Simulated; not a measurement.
Results of a calculation; reference values are marked as such.
Species: the thorium ion Th3+. Configuration: [Rn] 5f1. Level of theory: Dirac Kohn-Sham, Wu-Cohen GGA, spin-unpolarised, spherical densities, finite nucleus; open shells fill j = l - 1/2 first; Fermi nuclear charge, rms radius 5.7848 fm (a radial shooting solver on a logarithmic mesh with Libxc functionals).

Radial electron density D(r) = 4 pi r^2 rho(r):

r (bohr),D(r) (e/bohr)
0.000558,9.045
0.0007562,13.91
0.001025,21.06
0.0014,31.61
0.001898,45.78
0.002572,64.19
0.003485,86.18
0.004724,109.2
0.006453,128.9
0.008746,137.8
0.01185,133.7
0.01606,123.4
0.02177,124.2
0.0295,147.1
0.04031,172.0
0.05463,162.2
0.07404,139.6
0.1003,156.2
0.136,161.4
0.1858,111.3
0.2518,108.9
0.3412,112.5
0.4625,61.99
0.6268,38.17
0.8562,28.53
1.16,14.86
1.573,8.814
2.131,4.350
2.889,1.020
3.946,0.08759
5.348,0.002708

D(r) has 4 maxima, at r = 0.00918, 0.0433, 0.121, 0.303 bohr, and minima at 0.0187, 0.0771, 0.216 bohr, inside which lie 2.07, 10.97, 30.17 electrons.

Run time: the run behind this took 0.19 s of wall time on one thread (processor not recorded).
